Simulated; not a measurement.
C₁₂H₁₀F₂Hf⁺, that is Hf(C6H5F)2 with one electron fewer. The state is a doublet with charge 1. Geometry r2SCAN-D4/def2-SVP; atoms count from 1.

Cartesian coordinates in Å:
```
Hf -0.333 0.142 0.259
C -0.172 2.631 -0.026
F -0.219 3.562 0.916
C 1.056 2.017 -0.322
C 1.073 0.999 -1.364
C -0.121 0.704 -2.095
C -1.357 1.223 -1.665
C -1.397 2.152 -0.556
H 1.977 2.386 0.133
H 2.028 0.575 -1.680
H -0.083 0.013 -2.941
H -2.284 0.960 -2.181
H -2.336 2.609 -0.234
C 1.221 -1.693 0.069
F 2.245 -1.830 -0.767
C 1.448 -1.131 1.359
C 0.370 -1.097 2.281
C -0.920 -1.572 1.905
C -1.120 -2.166 0.625
C -0.051 -2.216 -0.309
H 2.451 -0.794 1.630
H 0.531 -0.677 3.278
H -1.746 -1.530 2.620
H -2.093 -2.584 0.355
H -0.166 -2.683 -1.289
```

In the def2 sets Hf takes a core potential; there is no spin–orbit coupling. No other spin state of charge 1 was run.

Problem. Estimate the Mulliken populations from the PBE0/def2-SVP orbitals of the program.

Solution. 
```json
{"atom": "Hf1", "charge (e)": "0.77", "spin (α − β)": "0.52", "d electrons": "2.39"}
{"atom": "C2", "charge (e)": "0.35", "spin (α − β)": "0.11", "d electrons": "–"}
{"atom": "F3", "charge (e)": "-0.16", "spin (α − β)": "0.01", "d electrons": "–"}
{"atom": "C4", "charge (e)": "-0.19", "spin (α − β)": "-0.03", "d electrons": "–"}
{"atom": "C5", "charge (e)": "-0.13", "spin (α − β)": "0.00", "d electrons": "–"}
{"atom": "C6", "charge (e)": "-0.01", "spin (α − β)": "0.04", "d electrons": "–"}
{"atom": "C7", "charge (e)": "-0.07", "spin (α − β)": "0.07", "d electrons": "–"}
{"atom": "C8", "charge (e)": "-0.27", "spin (α − β)": "-0.04", "d electrons": "–"}
{"atom": "H9", "charge (e)": "0.11", "spin (α − β)": "0.00", "d electrons": "–"}
{"atom": "H10", "charge (e)": "0.11", "spin (α − β)": "0.00", "d electrons": "–"}
{"atom": "H11", "charge (e)": "0.11", "spin (α − β)": "0.00", "d electrons": "–"}
{"atom": "H12", "charge (e)": "0.11", "spin (α − β)": "0.00", "d electrons": "–"}
{"atom": "H13", "charge (e)": "0.11", "spin (α − β)": "0.00", "d electrons": "–"}
{"atom": "C14", "charge (e)": "0.24", "spin (α − β)": "-0.03", "d electrons": "–"}
{"atom": "F15", "charge (e)": "-0.17", "spin (α − β)": "0.00", "d electrons": "–"}
{"atom": "C16", "charge (e)": "-0.13", "spin (α − β)": "0.05", "d electrons": "–"}
{"atom": "C17", "charge (e)": "-0.04", "spin (α − β)": "0.17", "d electrons": "–"}
{"atom": "C18", "charge (e)": "-0.13", "spin (α − β)": "-0.07", "d electrons": "–"}
{"atom": "C19", "charge (e)": "-0.04", "spin (α − β)": "0.16", "d electrons": "–"}
{"atom": "C20", "charge (e)": "-0.14", "spin (α − β)": "0.07", "d electrons": "–"}
{"atom": "H21", "charge (e)": "0.11", "spin (α − β)": "0.00", "d electrons": "–"}
{"atom": "H22", "charge (e)": "0.11", "spin (α − β)": "-0.01", "d electrons": "–"}
{"atom": "H23", "charge (e)": "0.11", "spin (α − β)": "0.00", "d electrons": "–"}
{"atom": "H24", "charge (e)": "0.11", "spin (α − β)": "-0.01", "d electrons": "–"}
{"atom": "H25", "charge (e)": "0.11", "spin (α − β)": "0.00", "d electrons": "–"}
```
Mulliken values and Mayer orders depend strongly on the basis.

Problem. Where does the spin sit?

Solution. Summed by element: Hf 0.52, C 0.50, F 0.01, H -0.03, of 1 unpaired in all. Largest on single atoms: Hf1 0.52, C17 0.17, C19 0.16.

Problem. And the Mayer bond orders between bonded heavy atoms (over 0.3)?

Solution. Hf1–C4 0.38 (2.41 Å); Hf1–C5 0.49 (2.31 Å); Hf1–C7 0.36 (2.43 Å); Hf1–C8 0.44 (2.42 Å); Hf1–C14 0.33 (2.41 Å); Hf1–C16 0.34 (2.45 Å); Hf1–C17 0.32 (2.47 Å); Hf1–C18 0.36 (2.45 Å); Hf1–C19 0.34 (2.47 Å); Hf1–C20 0.35 (2.44 Å); C2–F3 1.06 (1.33 Å); C2–C4 1.25 (1.40 Å); C2–C8 1.16 (1.42 Å); C4–C5 1.03 (1.46 Å); C5–C6 1.16 (1.43 Å); C6–C7 1.28 (1.41 Å); C7–C8 1.05 (1.45 Å); C14–F15 1.04 (1.33 Å); C14–C16 1.14 (1.43 Å); C14–C20 1.14 (1.43 Å); C16–C17 1.20 (1.42 Å); C17–C18 1.16 (1.43 Å); C18–C19 1.17 (1.43 Å); C19–C20 1.18 (1.42 Å).
